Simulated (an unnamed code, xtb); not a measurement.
One start relaxed at several levels (xtb for GFN2-xTB, else the unnamed code in def2-TZVP; the unnamed code runs restricted): GeH3(iBu) (intended: SMILES CC(C)[CH2][GeH3]), torsions set: Ge1-C2-C3-C4 = 180 deg, C2-C3-C4-H12 = 0 deg.

```xyz
17

Ge    -1.4517     1.4329    -1.1771
C     -0.0823     0.9816     0.1732
C      0.0795    -0.4958     0.5265
C      1.1685    -0.6862     1.5773
C      0.3891    -1.3209    -0.7175
H     -1.2982     2.8706    -1.5701
H     -1.3686     0.6354    -2.4397
H     -2.8480     1.2818    -0.6589
H     -0.3334     1.5447     1.0774
H      0.8768     1.3756    -0.1745
H     -0.8678    -0.8520     0.9503
H      1.5982     0.2747     1.8509
H      1.9655    -1.3206     1.1962
H      0.7625    -1.1494     2.4711
H      1.3891    -1.0791    -1.0835
H     -0.3302    -1.1068    -1.5081
H      0.3510    -2.3863    -0.4933
```
Charge 0, spin multiplicity 1.

Bonds are judged by distance (1.2 times the sum of covalent radii, 1.32 for bridging hydrogen, 1.5 where pieces are held stiffly; atoms across a flat four-ring of two O, N, S or halogen bridges, and doubly bridged s-block atoms, are not joined).

```
level         first stationary point  lowering from it (kcal/mol)  final structure  point group   C–C bonds (Å)  C–Ge bonds (Å)   C–H bonds (Å)  lowest mode (cm⁻¹)  rough cost (core-s, shared machine)
------------  ----------------------  ---------------------------  ---------------  -----------  --------------  --------------  --------------  ------------------  -----------------------------------
GFN2-xTB                     minimum                          0.0       same bonds           C1  1.524 to 1.528           1.974  1.088 to 1.097                  76                                    -
PBE                          minimum                          0.0       same bonds           C1  1.532 to 1.538           1.981  1.100 to 1.106                  60                                 1000
B3LYP (VWN5)                 minimum                          0.0       same bonds           C1  1.532 to 1.538           1.980  1.092 to 1.097                  61                                 2000
```
